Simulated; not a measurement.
Species: neutral copernicium. Configuration: [Rn] 5f14 6d10 7s2 (a chosen configuration; the ground configuration is not known).

Calculated with a radial shooting solver on a logarithmic mesh with Libxc functionals: scalar-relativistic Kohn-Sham, TASK exchange with Perdew-Wang LDA correlation, spin-unpolarised, spherical densities, finite nucleus; meta-GGA in the generalised Kohn-Sham scheme; Fermi nuclear charge, rms radius 6.07 fm (estimated from 0.836 A^(1/3) + 0.57 fm).

Energy parts (hartree):
part                        energy
total                  -46913.8010
kinetic                 62091.8553
electron-nucleus      -125055.0489
Hartree                 16726.3831
exchange-correlation     -676.9906

Orbitals (lengths in bohr, moments of r in powers of bohr; r(max) is where P^2 peaks):
orbital  occ.  eigenvalue (hartree)    r(max)
1s          2             -7069.649  0.005270
2s          2             -1441.017   0.03429
2p          6             -1082.759   0.03185
3s          2             -386.8063   0.09935
3p          6             -291.0819    0.1080
3d         10             -232.7727   0.08952
4s          2             -110.6589    0.2204
4p          6             -79.60276    0.2468
4d         10             -57.34712    0.2496
4f         14             -36.65816    0.2103
5s          2             -28.67641    0.4398
5p          6             -18.33627    0.5040
5d         10             -10.19949    0.5542
5f         14              -2.71818    0.6123
6s          2              -5.15652    0.8729
6p          6              -2.34975     1.062
6d         10              -0.31260     1.387
7s          2              -0.37857     2.054

The highest occupied level is 6d at -8.506 eV. The density falls to 0.001 e/bohr^3 at r = 4.19 bohr. Summed over all electrons, <r^2> = 76.32 bohr^2, which gives a Langevin (diamagnetic) susceptibility term of -60.4 x 10^-6 cm^3/mol. The electron density at the nucleus is 4.084e+07 e/bohr^3 (large components only).

Time and hardware: the run behind this needed 0.16 s (wall time) on one thread (processor not recorded).
